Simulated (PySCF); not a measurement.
An unknown is described by computed data only.

Formula: C6H5Cl2In.

| Quantity | Value |
| --- | --- |
| UV, first state | lowest singlet excitation: 5.42 eV (229 nm, f = 0.002) [TDDFT wB97X-D/def2-SVPD] |
| Valence photoelectron | vertical ionisation energy: 9.74 eV [ΔSCF wB97X-D/def2-SVPD] |
| UV, strongest line | among the 10 lowest singlet transitions: S6 at 5.82 eV (213 nm, f = 0.287) [TDDFT wB97X-D/def2-SVPD] |
| NMR, other nuclei | isotropic shieldings of nuclei other than C and H, by class: 812 (2 Cl) ppm [GIAO KT2/pcSseg-1 (def2-TZVP on In)] |
| Rotational structure | rotational constants A, B, C: 1.459, 0.440, 0.381 GHz [PBE0-D3(BJ)/def2-SVP] |
| 13C NMR | chemical shifts (computed TMS as zero) by class: 141.0 (1 C), 129.6 (2 C), 126.3 (1 C), 125.9 (2 C) ppm [GIAO KT2/pcSseg-1 (def2-TZVP on In)] |

The electronic properties come from PySCF, for the isolated species, density fitting. Levels stand in brackets. The structure is a single PBE0-D3(BJ)/def2-SVP conformer in the gas phase; no vibrational or solvent corrections. Atoms past krypton carry effective core potentials; spin–orbit coupling is left out. NMR values are class means; diastereotopic atoms form classes of their own.

**Question.** Give a SMILES that accounts for the data.

**Answer.** 6 carbons fall into 4 classes; from least to most shielded: carbon bonded to 2 C and In (141.0 ppm), carbon bonded to 2 C and H (129.6 ppm, 2 C), carbon bonded to 2 C and H (126.3 ppm), carbon bonded to 2 C and H (125.9 ppm, 2 C). The other shieldings belong to: 812 ppm, chlorine bonded to In. By its constants the optimised geometry is an asymmetric top. Structure: `[Cl][In]([Cl])[c]1ccccc1` (InCl2Ph). The assignments are read from this structure; whether some other isomer fits the data as well wasn't checked. NMR values of atoms bound to In lack the spin–orbit term that these neighbours bring.

Wall time of the runs with 14 atoms in the input: KT2/pcSseg-1 In:def2-TZVP NMR shielding, 47 s; PBE0-D3(BJ)/def2-SVP geometry optimisation, 3.3 min; TDDFT wB97X-D/def2-SVPD, 5.6 min. They ran on one thread of Arm Neoverse V2. This isn't a like-for-like benchmark. The hosts were shared with other jobs, which can slow a run.
